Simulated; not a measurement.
Someone proposes this structure and relaxes it. Ge3Si2, start arrangement: trigonal bipyramid, atoms in the order Ge-Ge-Ge-Si-Si.

```xyz
5

Ge     1.3724     0.0000     0.0000
Ge    -0.6862     1.1885     0.0000
Ge    -0.6862    -1.1885     0.0000
Si     0.0000     0.0000     1.9492
Si     0.0000     0.0000    -1.9492
```
Charge 0, spin multiplicity 1.

### Question
What does the optimisation end at, by PBE-D3(BJ)/def2-TZVP, restricted as run?

### Answer
After 8 energy evaluations the energy has fallen by 70.5 kcal/mol and the atoms rearrange to a network that is three-dimensional, 6 bonds (3 Ge with 2 neighbours, 2 Si with 3 neighbours). Against the start: No longer counted as bonds: Ge1–Ge2 (2.38 → 3.22 Å), Ge1–Ge3 (2.38 → 3.22 Å), Ge2–Ge3 (2.38 → 3.22 Å). The end point (D3h): minimum.

Final geometry:
```xyz
5

Ge     1.8594     0.0000    -0.0077
Ge    -0.9297     1.6102     0.0154
Ge    -0.9297    -1.6103    -0.0077
Si     0.0062    -0.0108     1.5082
Si    -0.0062     0.0108    -1.5082
```

The multiplicity was held at 1; other spin states were not compared, and one may lie lower. Bonds are judged by distance (1.2 times the sum of covalent radii, 1.32 for bridging hydrogen, 1.5 where pieces are held stiffly; atoms across a flat four-ring of two O, N, S or halogen bridges, and doubly bridged s-block atoms, are not joined).
